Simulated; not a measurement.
## Two structures, one formula

The two ends of one reaction step of C₂H₁₁AlOSi, singlet (PBE0-D4/def2-TZVP).

A:

Al1  (-0.905, 0.248, -0.331)
C2  (2.063, 0.708, 0.460)
C3  (-0.264, -0.157, -2.121)
O4  (-1.329, 1.869, -0.015)
H5  (1.562, -0.230, 0.716)
Si6  (-1.350, -1.439, 1.405)
H7  (2.780, 0.933, 1.249)
H8  (1.351, 1.534, 0.392)
H9  (2.580, 0.593, -0.491)
H10  (0.189, 0.721, -2.589)
H11  (-1.093, -0.477, -2.762)
H12  (0.471, -0.967, -2.122)
H13  (-1.704, 2.151, 0.818)
H14  (-1.568, -0.832, 2.751)
H15  (-2.564, -2.251, 1.096)
H16  (-0.218, -2.404, 1.544)
(Å)

B:

```tsv
atom	x (Å)	y (Å)	z (Å)
Al1	0.1140	0.7179	-0.4172
C2	1.8692	1.0441	0.3626
C3	-0.1866	0.1104	-2.2513
O4	-1.2158	1.2808	0.5174
H5	-0.0546	-1.2856	0.4090
Si6	-0.9113	-1.5389	1.6188
H7	1.8153	1.1367	1.4506
H8	2.2984	1.9768	-0.0195
H9	2.5804	0.2478	0.1236
H10	-0.1368	0.9511	-2.9524
H11	-1.1655	-0.3594	-2.3835
H12	0.5737	-0.6096	-2.5686
H13	-2.1048	1.3034	0.1671
H14	-0.5213	-0.6199	2.7067
H15	-2.3334	-1.4102	1.2331
H16	-0.6206	-2.9452	2.0035
```

Basis: def2-TZVPP; cores frozen in the correlated methods. B3LYP uses VWN-RPA correlation.

Question: Which structure is lower at CCSD(T), and by how much? (An estimate is asked for; the value comes from the calculation.)

Answer: By the calculation: A, by 1.05 kcal/mol (electronic energy, against the other). By their contacts, A is a complex of CH₇AlOSi ([CH3][Al]([OH])[SiH3]) + CH₄ and B is a complex of C₂H₇AlO ([CH3][Al]([CH3])[OH]) + SiH₄.

Question: Do the other methods give the same order? (Judge from chemistry; the calculation decides.)

Answer: The calculation gives: Not all: wB97M-V, MP2 give the other order.

```csv
method,E(B) − E(A) (kcal/mol)
SPW92,1.69
PBE-D4,3.51
BLYP-D4,1.42
r2SCAN-D4,1.36
B97M-V,1.82
PBE0-D4,2.84
B3LYP-D4,1.09
r2SCAN0-D4,1.12
BHLYP-D4,0.36
CAM-B3LYP-D4,0.27
wB97X-V,1.12
wB97M-V,-0.81
B2PLYP,0.90
PBE-QIDH,1.40
RPA on PBE,1.03
HF,1.18
MP2,-0.47
CCSD,1.00
CCSD(T),1.05
```

The T1 diagnostic stays at or below 0.012.

Labels in which every atom is bracketed show which atoms are joined, not bond orders.

For scale, one of the runs: CCSD(T)/def2-TZVPP, 331 basis functions, launched by `dft run in.yaml --threads 8 --pin off --events-out ev --progress --plain --max-ram 19148MiB`. Time: 3.7 min of wall clock on 8 CPU threads of an Arm Neoverse V2; the host was shared. Peak host memory: 14 GiB.
